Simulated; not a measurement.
Reactions of `CC[SiH2]C#N`.

Calculated with an electronic-structure code (gas phase, PBE0-D4/def2-TZVP geometries, no zero-point term in ΔE). CCSD(T)/CBS adds triple-zeta CCSD(T) − MP2 to the extrapolated MP2 energy (def2 sets, frozen cores). This one scheme is used for every species, atoms too. DFT in def2-TZVPP. No spin–orbit coupling; open shells (•) take unrestricted orbitals. Spin–orbit coupling would lower the free atoms: a little for C, Si. Elements past krypton have def2 core potentials. Bonds to Ge, Sn are less sure, by a few kJ/mol each and by 10 to 20 or more in all where they break to atoms, as the def2 sets lack core-valence functions. Scalar relativity is left out up to krypton. Each species was taken in one conformer, which may not be the lowest.

```tsv
reaction	CCSD(T)/CBS(def2) (kcal/mol)
`CC[SiH2]C#N` + `[SH][GeH3]` → `N#C[S][GeH3]` + `CC[SiH3]`	?
`CC[SiH2]C#N` + PH₃ → `N#C[SiH2]P` + `CC`	-4.9
`CC[SiH2]C#N` → 3 C• + 7 H• + N• + Si•	1129.4
`CC[SiH2]C#N` + H–F → `N#C[SiH2]CF` + CH₄	16.9
`CC[SiH2]C#N` + `BSCN` → `CBSCN` + `C[SiH2]C#N`	-16.1
`CC[SiH2]C#N` → `N#C[SiH3]` + `C=C`	?
`CC[SiH2]C#N` + `F[SiH3]` → `CC[SiH2][SiH2]F` + `C#N`	?
`CC[SiH2]C#N` + `[SnH4]` → `CC[SiH2][SnH3]` + `C#N`	3.6
`CC[SiH2]C#N` → `CC([SiH3])=C=N`	33.4
`CC[SiH2]C#N` + H₂ → `C[SiH2]C#N` + CH₄	-18.4
```

Task: Fill in the missing values. (Best estimate.)

Result: Computed: `CC[SiH2]C#N` + `[SH][GeH3]` → `N#C[S][GeH3]` + `CC[SiH3]`: +19.2 kcal/mol; `CC[SiH2]C#N` → `N#C[SiH3]` + `C=C`: +34.9 kcal/mol; `CC[SiH2]C#N` + `F[SiH3]` → `CC[SiH2][SiH2]F` + `C#N`: +13.3 kcal/mol.

Largest T1 diagnostic: 0.014, for `N#C[SiH2]P`.

Wall-clock times of runs on species here (2 to 14 atoms): PBE0-D4/def2-TZVPP single point (22 runs), 0.05 to 4.4 s each on 2 to 4 threads, plus one NVIDIA H100 GPU for one of the runs; PBE0-D4/def2-TZVP vibrational analysis (19 runs), 0.15 s to 2.8 min each on 2 to 4 threads. They ran on various AMD EPYC and Arm Neoverse processors (where recorded). Some hosts and some GPUs were shared, and the program was a development build.
